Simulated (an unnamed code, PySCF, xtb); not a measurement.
Gas-phase reaction R1 + R2 → P1 + P2, each structure at its B3LYP-D3(BJ)/def2-SVP stationary point, reached from a drawn start (curvature not checked).
R1, H11NO3Si4 (SMILES N[Si](O[SiH3])(O[SiH3])O[SiH3]) (charge 0, multiplicity 1):
```xyz
19

N      0.495     2.485     0.492
Si     0.352     0.821     0.165
O      1.706     0.116    -0.469
Si     2.019    -1.072    -1.595
O     -0.827     0.535    -0.959
Si    -2.485     0.586    -1.092
O     -0.021     0.092     1.595
Si    -0.056    -1.409     2.311
H      0.823     2.782     1.405
H      0.767     3.137    -0.236
H      1.122    -2.245    -1.385
H      3.434    -1.499    -1.427
H      1.824    -0.550    -2.978
H     -3.034     1.773    -0.376
H     -3.082    -0.652    -0.515
H     -2.831     0.672    -2.537
H      1.110    -2.227     1.866
H     -1.316    -2.118     1.948
H      0.000    -1.225     3.786
```
P1: H10O4Si4 (SMILES O[Si](O[SiH3])(O[SiH3])O[SiH3]), charge 0, multiplicity 1.
R2: H2O (SMILES O), charge 0, multiplicity 1.
P2: NH3 (SMILES N), charge 0, multiplicity 1.

```json
[
 {"level": "GFN1-xTB", "reaction energy (kcal/mol)": "-27.90", "minus MP2/CBS(cc-pV(T+d)Z, cc-pV(Q+d)Z) + ΔCCSD(T)/cc-pV(D+d)Z": "-17.00"},
 {"level": "GFN2-xTB", "reaction energy (kcal/mol)": "-15.04", "minus MP2/CBS(cc-pV(T+d)Z, cc-pV(Q+d)Z) + ΔCCSD(T)/cc-pV(D+d)Z": "-4.14"},
 {"level": "HF/cc-pV(D+d)Z", "reaction energy (kcal/mol)": "-12.84", "minus MP2/CBS(cc-pV(T+d)Z, cc-pV(Q+d)Z) + ΔCCSD(T)/cc-pV(D+d)Z": "-1.93"},
 {"level": "HF/cc-pV(Q+d)Z", "reaction energy (kcal/mol)": "-13.86", "minus MP2/CBS(cc-pV(T+d)Z, cc-pV(Q+d)Z) + ΔCCSD(T)/cc-pV(D+d)Z": "-2.96"},
 {"level": "SVWN5/def2-TZVPP", "reaction energy (kcal/mol)": "-9.95", "minus MP2/CBS(cc-pV(T+d)Z, cc-pV(Q+d)Z) + ΔCCSD(T)/cc-pV(D+d)Z": "0.95"},
 {"level": "PBE/def2-TZVPP", "reaction energy (kcal/mol)": "-11.29", "minus MP2/CBS(cc-pV(T+d)Z, cc-pV(Q+d)Z) + ΔCCSD(T)/cc-pV(D+d)Z": "-0.39"},
 {"level": "PBE-D3(BJ)/def2-TZVPP", "reaction energy (kcal/mol)": "-10.38", "minus MP2/CBS(cc-pV(T+d)Z, cc-pV(Q+d)Z) + ΔCCSD(T)/cc-pV(D+d)Z": "0.52"},
 {"level": "BLYP-D3(BJ)/def2-TZVPP", "reaction energy (kcal/mol)": "-11.01", "minus MP2/CBS(cc-pV(T+d)Z, cc-pV(Q+d)Z) + ΔCCSD(T)/cc-pV(D+d)Z": "-0.11"},
 {"level": "BLYP-D4/def2-TZVPP", "reaction energy (kcal/mol)": "-11.00", "minus MP2/CBS(cc-pV(T+d)Z, cc-pV(Q+d)Z) + ΔCCSD(T)/cc-pV(D+d)Z": "-0.10"},
 {"level": "B3LYP-D3(BJ)/def2-TZVPP", "reaction energy (kcal/mol)": "-11.03", "minus MP2/CBS(cc-pV(T+d)Z, cc-pV(Q+d)Z) + ΔCCSD(T)/cc-pV(D+d)Z": "-0.13"},
 {"level": "B3LYP-D4/def2-TZVPP", "reaction energy (kcal/mol)": "-11.06", "minus MP2/CBS(cc-pV(T+d)Z, cc-pV(Q+d)Z) + ΔCCSD(T)/cc-pV(D+d)Z": "-0.16"},
 {"level": "PBE0-D3(BJ)/def2-TZVPP", "reaction energy (kcal/mol)": "-10.34", "minus MP2/CBS(cc-pV(T+d)Z, cc-pV(Q+d)Z) + ΔCCSD(T)/cc-pV(D+d)Z": "0.56"},
 {"level": "M06-2X/def2-TZVPP", "reaction energy (kcal/mol)": "-11.60", "minus MP2/CBS(cc-pV(T+d)Z, cc-pV(Q+d)Z) + ΔCCSD(T)/cc-pV(D+d)Z": "-0.70"},
 {"level": "wB97X-V/def2-TZVPP", "reaction energy (kcal/mol)": "-11.25", "minus MP2/CBS(cc-pV(T+d)Z, cc-pV(Q+d)Z) + ΔCCSD(T)/cc-pV(D+d)Z": "-0.35"},
 {"level": "wB97M-V/def2-TZVPP", "reaction energy (kcal/mol)": "-11.17", "minus MP2/CBS(cc-pV(T+d)Z, cc-pV(Q+d)Z) + ΔCCSD(T)/cc-pV(D+d)Z": "-0.26"},
 {"level": "MP2/cc-pV(Q+d)Z", "reaction energy (kcal/mol)": "-11.20", "minus MP2/CBS(cc-pV(T+d)Z, cc-pV(Q+d)Z) + ΔCCSD(T)/cc-pV(D+d)Z": "-0.30"},
 {"level": "MP2/CBS(cc-pV(T+d)Z, cc-pV(Q+d)Z)", "reaction energy (kcal/mol)": "-10.81", "minus MP2/CBS(cc-pV(T+d)Z, cc-pV(Q+d)Z) + ΔCCSD(T)/cc-pV(D+d)Z": "0.09"},
 {"level": "SCS-MP2/cc-pV(D+d)Z", "reaction energy (kcal/mol)": "-12.57", "minus MP2/CBS(cc-pV(T+d)Z, cc-pV(Q+d)Z) + ΔCCSD(T)/cc-pV(D+d)Z": "-1.67"},
 {"level": "CCSD/cc-pV(D+d)Z", "reaction energy (kcal/mol)": "-12.15", "minus MP2/CBS(cc-pV(T+d)Z, cc-pV(Q+d)Z) + ΔCCSD(T)/cc-pV(D+d)Z": "-1.25"},
 {"level": "MP2/CBS(cc-pV(T+d)Z, cc-pV(Q+d)Z) + ΔCCSD(T)/cc-pV(D+d)Z", "reaction energy (kcal/mol)": "-10.90", "minus MP2/CBS(cc-pV(T+d)Z, cc-pV(Q+d)Z) + ΔCCSD(T)/cc-pV(D+d)Z": "0.00"}
]
```

 The comparison column counts from a level with limits of its own.

P less R. No zero-point or thermal terms. One arrangement of each flexible species, with no search for the lowest.

Frozen-core correlation throughout. CBS(a, b) extrapolates the correlation energy as X⁻³ and adds the Hartree–Fock energy of set b.

Run with the unnamed code (Gaussian orbitals); PySCF for M06-2X and the D3/D4 terms; xtb for the GFN methods. Each number belongs to the level named beside it.

The unnamed code is a program for electronic structure.
